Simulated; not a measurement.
Reactions of C2H3B2Br (`BrBB1C=C1`).

Calculated with an electronic-structure code (gas phase, PBE0-D4/def2-TZVP geometries, no zero-point term in ΔE). CBS: MP2 limit from def2 TZ/QZ plus the TZ coupled-cluster correction, frozen cores. This one scheme is used for every species. For Br outer-core shells are correlated without core-valence functions, which leaves a few kJ/mol of doubt a bond. Scalar relativity is left out up to krypton. Each species was taken in one conformer, which may not be the lowest.

```
                                               reaction  HF/CBS(def2) (kcal/mol)  CCSD(T)/CBS(def2) (kcal/mol)
               `BrBB1C=C1` + CH₃OH → `OCBBr` + `B1C=C1`                      0.4                          -0.2
                  `BrBB1C=C1` + H–F → `FBBr` + `B1C=C1`                    -37.5                         -30.5
                  `BrBB1C=C1` + NH₃ → `NBBr` + `B1C=C1`                    -33.8                         -30.5
                 `BrBB1C=C1` + HBr → `B1C=C1` + `BrBBr`                    -17.0                         -17.0
              `BrBB1C=C1` + `FBr` → `BrB1C=C1` + `FBBr`                   -110.3                        -106.0
              `BrBB1C=C1` + `CBr` → `CB1C=C1` + `BrBBr`                    -29.8                         -31.6
`BrBB1C=C1` + `OC[SiH2]Cl` → `Cl[SiH2]BBr` + `OCB1C=C1`                      4.2                           4.7
                 `BrBB1C=C1` + HCl → `ClB1C=C1` + `BBr`                    -17.1                         -14.0
      `BrBB1C=C1` + `S=C=CCl` → `ClB1C=C1` + `S=C=CBBr`                    -52.3                         -50.8
                 `BrBB1C=C1` + HBr → `BrB1C=C1` + `BBr`                    -15.4                         -13.5
```

Largest T1 diagnostic: 0.015, for `S=C=CCl`.

Wall-clock times of runs on species here (2 to 10 atoms): PBE0-D4/def2-TZVP relaxation (22 runs), 0.65 s to 2 min each; PBE0-D4/def2-TZVP vibrational analysis (22 runs), 1.2 s to 6.6 min each. They ran on 2 to 4 threads of various AMD EPYC, Arm Neoverse and Intel Xeon processors (where recorded). Some hosts were shared, so the times are rough. The program was a development build.
